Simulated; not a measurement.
Results of a calculation; reference values are marked as such.
Ionisation of Ac49+, [Kr] 4d4, to Ac50+, [Kr] 4d3, under several functionals. Dirac Kohn-Sham, spin-unpolarised, spherical densities, point nucleus; open shells fill j = l - 1/2 first; a radial shooting solver on a logarithmic mesh with Libxc functionals.

| functional | E(Ac49+) (hartree) | Exc (hartree) | IE (eV) | -e(HOMO) (eV) | <r> HOMO (bohr) | IE error (eV) |
|---|---|---|---|---|---|---|
| exchange-only PBE | -24087.1351 | -347.6378 | 2763.5 | 2727.4 | 0.3187 | +1.5 |
| AM05 | -24076.8866 | -337.2987 | 2765.6 | 2729.5 | 0.3185 | +3.6 |
| BP86 | -24091.9769 | -352.5111 | 2766.0 | 2729.8 | 0.3186 | +4.0 |
| revPBE | -24090.1924 | -350.7091 | 2765.7 | 2729.6 | 0.3186 | +3.7 |
| Wu-Cohen GGA | -24087.8211 | -348.3199 | 2765.7 | 2729.6 | 0.3186 | +3.7 |
| OLYP | -24095.0812 | -355.6943 | 2769.6 | 2733.5 | 0.3183 | +7.6 |

NIST Atomic Spectra Database: 2762 eV (theoretical). Closest: exchange-only PBE. The Delta-SCF values span 6.05 eV, the total energies 18.19 hartree. The highest occupied level is 4d3/2. Spin polarisation and multiplet splitting are left out, so open shells lie too high by an amount that depends on their filling.

Beside tabulated values, note that spin-unpolarised runs miss the spin-polarisation part of the exchange energy of open shells.

Cost: 12 timed runs behind this took 0.14 to 0.15 s of wall time each (median 0.15 s), on one thread (processor not recorded).
